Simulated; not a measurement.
Values are calculated unless marked as measured or tabulated.
Species: the tungsten ion W62+. Configuration: [Ne] 3s1 3d1 (not the ground configuration).

Level of theory: scalar-relativistic Kohn-Sham, PBEsol, spin-polarised, spherical densities, finite nucleus; open shells are filled with parallel spins first (spin-orbit coupling, left out, can overturn this in heavy ions); Fermi nuclear charge, rms radius 5.3658 fm (a radial shooting solver on a logarithmic mesh with Libxc functionals).

Energy parts (eV):
part                      energy
total                 -314148.62
kinetic                355550.97
electron-nucleus      -691700.60
Hartree                 25849.23
exchange-correlation    -3848.23

Orbitals (lengths in bohr, moments of r in powers of bohr; <r^-3> diverges for s and p1/2; r(max) is where P^2 peaks):
orbital  occ.  eigenvalue (eV)  <1/r>   r(max)  <r^-3>
1s up       1        -74712.04  87.07  0.01146       -
1s down     1        -74707.41  87.07  0.01146       -
2s up       1        -16962.54  20.65  0.06523       -
2s down     1        -16950.09  20.66  0.06521       -
2p up       3        -15505.88  18.70  0.05336   20370
2p down     3        -15495.51  18.71  0.05335   20400
3s up       1        -6968.982  8.430   0.1747       -
3s down     0        -6928.384  8.429   0.1746       -
3d up       1        -6173.808  7.425   0.1348   766.4
3d down     0        -6137.873  7.439   0.1344   771.3

The highest occupied level is 3d up at -6173.8 eV. The configuration is held as typed, so some empty levels lie below it. Summed over all electrons, <r^2> = 0.1160 bohr^2, which gives a Langevin (diamagnetic) susceptibility term of -0.0918 x 10^-6 cm^3/mol.

Run time: the run behind this needed 0.13 s of wall time on one thread (processor not recorded).
